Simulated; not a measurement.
Series BMe2X: PBE0-D4/def2-SVP single points on relaxed structures, gas phase. Binding counts from free atoms in the multiplicity of their measured ground term, without zero-point energy. The structures are stationary points that may keep the symmetry of their start.

```json
{"species": "BMe2Br (C2H6BBr)", "atoms": "10", "state": "singlet", "geometry": "PBE0-D4/def2-SVP", "HOMO (eV)": "-7.73", "LUMO (eV)": "-0.78", "gap (eV)": "6.95", "binding per atom (eV)": "3.97", "point group (within 0.1 Å)": "C2"}
{"species": "BMe2(OH) (C2H7BO)", "atoms": "11", "state": "singlet", "geometry": "PBE0-D4/def2-SVP", "HOMO (eV)": "-8.29", "LUMO (eV)": "0.88", "gap (eV)": "9.17", "binding per atom (eV)": "4.18", "point group (within 0.1 Å)": "–"}
```

Estimate the rows for BMe2F (C2H6BF) (singlet, r2SCAN-D4/def2-SVP geometry).


```csv
species,atoms,state,geometry,HOMO (eV),LUMO (eV),gap (eV),binding per atom (eV),point group (within 0.1 Å)
BMe2F (C2H6BF),10,singlet,r2SCAN-D4/def2-SVP,-8.62,0.23,8.85,4.22,C2
```

The gap (eV) runs from 6.95 (BMe2Br) to 9.17 (BMe2(OH)).

Run times: 9 of the runs behind this (inputs of 10 to 11 atoms) took 0.45 to 20 s of wall time each (median 1.3 s), on 4 threads of Arm Neoverse V2. The hosts were shared with other jobs. The program was a development build.
